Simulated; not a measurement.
A set of 12 reactions (group exchange), with CCSD(T)/CBS values in kJ/mol:

| reaction | ΔE |
| --- | --- |
| `C[Se][SnH3]` + `F[SiH3]` → `F[SiH2][SnH3]` + `C[SeH]` | 61.7 |
| `N=C[SiH2]F` + CH₄ → `C[SiH2]C=N` + H–F | 135.2 |
| `CO[Si](N)(F)F` + SiH₄ → `CO[Si](N)(F)[SiH3]` + H–F | 168.6 |
| `[NH2][AlH][SiH2]O` + `CC=[Se]` → `[NH2][AlH][CH2]C=[Se]` + `O[SiH3]` | -30.8 |
| `C[N]([GeH3])[InH2]` + `C=[Se]` → `[GeH3][CH]=[Se]` + `C[NH][InH2]` | 21.8 |
| `[BH2][GeH2][CH]=O` + `C=NC(C)=N` → `[BH2][GeH2][C](C)=N` + `C=NC=O` | -24.0 |
| `C[SiH2][Al]([CH3])[Cl]` + `NCF` → `C[SiH2]C(N)F` + `[CH3][AlH][Cl]` | 25.7 |
| `C=CS[SiH2]N` + `O=CC(F)[TeH]` → `N[SiH2]C(F)[TeH]` + `C=CSC=O` | 42.4 |
| `B[SiH2]CN` + `CB[SiH3]` → `B[SiH2]B(C)[SiH3]` + CH₃NH₂ | -14.5 |
| `OCN[SiH3]` + `CC(N)[SiH2]N` → `N[SiH2]C(N)[SiH3]` + `CNCO` | 88.3 |
| `[CH3][Al]([SiH3])[CH2]O` + `OBS` → `[CH3][Al]([SiH3])[BH]O` + `OCS` | 144.3 |
| `[SiH3]C1CC1` + `B1CN1` → `[SiH3]C1BN1` + `C1CC1` | 6.9 |

Computed with an electronic-structure code on PBE0-D4/def2-TZVP structures; ΔE is electronic, products minus reactants. CCSD(T)/CBS adds triple-zeta CCSD(T) − MP2 to the extrapolated MP2 energy (def2 sets, frozen cores). This one scheme is used for every species. DFT in def2-TZVPP. B3LYP here is the variant with VWN-RPA as its local correlation; programs differ in this. Elements past krypton have def2 core potentials. For Ge, In, Se, Sn, Te outer-core shells are correlated without core-valence functions, which leaves a few kJ/mol of doubt a bond. Scalar relativity is left out up to krypton. One conformer a species, not always the lowest.

(1) Give the mean, mean absolute and largest difference (level minus CCSD(T)/CBS, kJ/mol) for: r2SCAN-D4, PBE0-D4, ωB97M-V, B2PLYP, PBE, B3LYP, HF/def2-TZVPP, CCSD/def2-TZVPP, CCSD(T)/def2-TZVPP, HF/def2-QZVPP, SCS-MP2/def2-QZVPP, HF/CBS(def2), MP2/CBS(def2), CCSD/CBS(def2). (Estimate.)

The largest T1 diagnostic in the set is 0.017, for `[NH2][AlH][CH2]C=[Se]` (customary mark 0.02).

CCSD(T)/CBS is a level of theory with its own doubt, and the functionals carry their triple-zeta basis error, so these figures describe this set and don't rank the functionals.

## Answers

(1) Computed: 
| level | mean | mean absolute | largest |
| --- | --- | --- | --- |
| r2SCAN-D4 | -1.7 | 5.3 | -7.9 |
| PBE0-D4 | -3.7 | 6.3 | -14.5 |
| ωB97M-V | -0.7 | 4.4 | -9.0 |
| B2PLYP | 1.4 | 4.0 | 10.4 |
| PBE | -5.5 | 10.0 | -19.2 |
| B3LYP | 0.8 | 5.7 | 13.1 |
| HF/def2-TZVPP | 9.6 | 10.4 | 39.7 |
| CCSD/def2-TZVPP | 1.9 | 3.0 | 9.0 |
| CCSD(T)/def2-TZVPP | 0.3 | 1.5 | -5.4 |
| HF/def2-QZVPP | 10.0 | 10.8 | 42.1 |
| SCS-MP2/def2-QZVPP | 2.8 | 4.5 | 11.3 |
| HF/CBS(def2) | 10.0 | 10.9 | 42.4 |
| MP2/CBS(def2) | 1.0 | 4.2 | -12.2 |
| CCSD/CBS(def2) | 1.6 | 1.9 | 5.6 |

Wall times of runs on species here (2 to 15 atoms): PBE0-D4/def2-TZVPP single point (47 runs), 0.15 to 8.5 s each on 2 to 4 threads, plus one NVIDIA H100 GPU for 4 of the runs; wB97M-V/def2-TZVPP single point (47 runs), 0.55 to 30 s each on 2 to 4 threads, plus one NVIDIA H100 GPU for 4 of the runs; MP2/def2-QZVPP single point (40 runs), 4.2 to 76 s each on 2 to 4 threads, plus one NVIDIA H100 GPU for 5 of the runs; PBE0-D4/def2-TZVP vibrational analysis (36 runs), 1.2 s to 6.6 min each on 2 to 4 threads, plus one NVIDIA H100 GPU for one of the runs. They ran on various AMD EPYC, Arm Neoverse and Intel Xeon processors (where recorded). Some hosts and some GPUs were shared with other jobs. The program was a development build.
